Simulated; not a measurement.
Q: The mean radii <r> (bohr) of the occupied orbitals of an atom or ion are listed with their occupations. Calculated with a radial shooting solver on a logarithmic mesh with Libxc functionals: scalar-relativistic Kohn-Sham, BLYP, spin-polarised, spherical densities, finite nucleus; Fermi nuclear charge, rms radius of each element as measured or else 0.836 A^(1/3) + 0.57 fm.

| orbital | occ. | <r> |
|---|---|---|
| 1s up | 1 | 0.01387 |
| 1s down | 1 | 0.01387 |
| 2s up | 1 | 0.05776 |
| 2s down | 1 | 0.05775 |
| 2p up | 3 | 0.05348 |
| 2p down | 3 | 0.05348 |
| 3s up | 1 | 0.1411 |
| 3s down | 1 | 0.1411 |
| 3p up | 3 | 0.1421 |
| 3p down | 1 | 0.1422 |

Name the element and its charge. Open shells, if any, are filled with parallel spins first.

A: Z = 91, protactinium, charge +75: Pa75+ in [Ne] 3s2 3p4. The 1s radius gives Z: for a bare nucleus <r> = (2 gamma + 1)/(2Z) with gamma = sqrt(1 - (Z/c)^2), 0.01371 bohr for Z = 91, and screening makes it slightly larger (0.01387 here). The occupations add up to 16, and the charge is Z minus that.

Cost: the run behind this needed 0.11 s of wall time on one thread (processor not recorded).
